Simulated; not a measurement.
Bh4+, configuration [Rn] 5f14 6d3. All-electron calculation, Dirac Kohn-Sham, LDA (Slater exchange, Perdew-Wang correlation), spin-unpolarised, spherical densities, finite nucleus; open shells are shared between the two j in proportion to 2j + 1; Fermi nuclear charge, rms radius 5.97 fm (estimated from 0.836 A^(1/3) + 0.57 fm). Program: a radial shooting solver on a logarithmic mesh with Libxc functionals.

Unscreened Slater integrals over Kohn-Sham orbitals (eV). Large and small components are both included.

integral          value
F0(6d5/2,6d5/2)  13.200
F2(6d5/2,6d5/2)  7.1693
F4(6d5/2,6d5/2)  4.8422
F0(6d5/2,6d3/2)  13.509
F2(6d5/2,6d3/2)  7.3115
G2(6d5/2,6d3/2)  7.2827
G4(6d5/2,6d3/2)  4.9197
F0(6d5/2,5f7/2)  16.293
F2(6d5/2,5f7/2)  4.9941
F4(6d5/2,5f7/2)  2.5262
G1(6d5/2,5f7/2)  1.9447
G3(6d5/2,5f7/2)  1.6758
G5(6d5/2,5f7/2)  1.3292
F0(6d5/2,6p3/2)  14.891
F2(6d5/2,6p3/2)  7.5087
G1(6d5/2,6p3/2)  8.6368
G3(6d5/2,6p3/2)  5.4506
F0(6d3/2,6d3/2)  13.849
F2(6d3/2,6d3/2)  7.5055
F0(6d3/2,5f7/2)  17.003
F2(6d3/2,5f7/2)  5.4918
G3(6d3/2,5f7/2)  1.9780
G5(6d3/2,5f7/2)  1.5534
F0(6d3/2,6p3/2)  15.393
F2(6d3/2,6p3/2)  7.9570
G1(6d3/2,6p3/2)  9.5440
G3(6d3/2,6p3/2)  6.0062
F0(5f7/2,5f7/2)  29.323
F2(5f7/2,5f7/2)  14.801
F4(5f7/2,5f7/2)  9.7929
F6(5f7/2,5f7/2)  7.2451
F0(5f7/2,6p3/2)  20.881
F2(5f7/2,6p3/2)  8.4007
G2(5f7/2,6p3/2)  4.2700
G4(5f7/2,6p3/2)  3.3466
F0(6p3/2,6p3/2)  17.825
F2(6p3/2,6p3/2)  9.8002

Time and hardware: the run behind this took 0.19 s (wall time) on one thread of Arm Neoverse V2. The host was shared with other jobs, which can slow a run.
